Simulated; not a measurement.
## Counterpoise correction, worked out

The pair of HCN (SMILES C#N, atoms 1–3) and SiNH5 (SMILES [SiH3]N, atoms 4–10), both closed shells, in one local arrangement (a lower one may exist), relaxed at PBE0-D4/def2-TZVP:

C1  (0.194, 0.039, -2.544)
N2  (0.190, -1.019, -2.107)
H3  (0.197, 1.029, -2.949)
Si4  (0.103, 0.612, 1.136)
N5  (-0.224, -1.071, 1.107)
H6  (-0.085, 1.089, 2.531)
H7  (1.505, 0.848, 0.700)
H8  (-0.758, 1.468, 0.258)
H9  (-0.118, -1.566, 0.233)
H10  (-1.004, -1.428, 1.634)
(Å)

Basis: def2-TZVPPD; cores frozen in the correlated methods.

MP2 total energies in eV:

| system | geometry | basis functions | energy |
| --- | --- | --- | --- |
| pair | pair | all | -11972.10778 |
| HCN | as in the pair | all (partner as ghosts) | -2537.64798 |
| SiNH5 | as in the pair | all (partner as ghosts) | -9434.32811 |
| HCN | as in the pair | its own | -2537.63596 |
| SiNH5 | as in the pair | its own | -9434.32114 |
| HCN | free (PBE0-D4 minimum) | its own | -2537.63691 |
| SiNH5 | free (PBE0-D4 minimum) | its own | -9434.32942 |

**Question.** Work out the interaction energy with and without the counterpoise correction, the superposition error, and the binding energy from the relaxed fragments.

**Answer.** Without correction: -11972.10778 − (-2537.63596) − (-9434.32114) = -0.15068 eV.
With correction (each fragment in the whole basis): -11972.10778 − (-2537.64798) − (-9434.32811) = -0.13169 eV = -3.04 kcal/mol.
The superposition error is the difference, 0.01899 eV, 13 % of the uncorrected value: each fragment borrows its partner's functions.
Deformation from the free shapes: 0.00095 eV for HCN and 0.00828 eV for SiNH5.
Binding energy from relaxed fragments: -0.13169 + 0.00095 + 0.00828 = -0.12246 eV = -2.82 kcal/mol (electronic, without zero-point energy; negative means bound). For comparison, the corrected interaction energy by CCSD(T) at an estimated basis limit (MP2 extrapolated from triple and quadruple zeta, plus CCSD(T) − MP2 in triple zeta) is -0.135 eV.

No T1 diagnostic of these runs exceeds 0.015.

For scale, one of the runs: CCSD(T)/def2-TZVPPD, 261 basis functions, launched by `dft run in.yaml --threads 4 --pin off --events-out ev --progress --plain --max-ram 9574MiB`. Hardware: 4 CPU threads of an Arm Neoverse V1, shared host. Wall time 93 s; peak host memory 6.1 GiB.
